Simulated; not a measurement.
The numbers below are computed, except where a source is named.
Am3+, 92 electrons, occupied as [Hg] 5f6 6p5.75 6d0.25 (fractional occupations, a model configuration). Code: a radial shooting solver on a logarithmic mesh with Libxc functionals. Model: Dirac Kohn-Sham, LDA (Slater exchange, Perdew-Wang correlation), spin-unpolarised, spherical densities, point nucleus; open shells fill j = l - 1/2 first.

Radial electron density D(r) = 4 pi r^2 rho(r):

```
   r/bohr * D(r) (the largest magnitude, 183, reaches the edge; | marks zero)
 0.002096 |                   *
 0.002841 |                         *
 0.003851 |                                 *
 0.005219 |                                       *
 0.007073 |                                            *
 0.009662 |                                            *
   0.0131 |                                        *
  0.01775 |                                      *
  0.02405 |                                           *
   0.0326 |                                                    *
  0.04418 |                                                      *
  0.05987 |                                              *
   0.0818 |                                              *
   0.1109 |                                                     *
   0.1502 |                                           *
   0.2036 |                                 *
    0.276 |                                       *
    0.374 |                           *
   0.5109 |              *
   0.6925 |           *
   0.9385 |       *
    1.272 |   *
    1.724 | *
    2.336 |*
    3.192 *
    4.325 *
    5.862 *
```

D(r) has 4 maxima, at r = 0.00830, 0.0401, 0.113, 0.276 bohr, and minima at 0.0172, 0.0708, 0.199 bohr, inside which lie 2.08, 10.87, 30.23 electrons.

Run time: the run behind this took 0.17 s on one thread (processor not recorded).
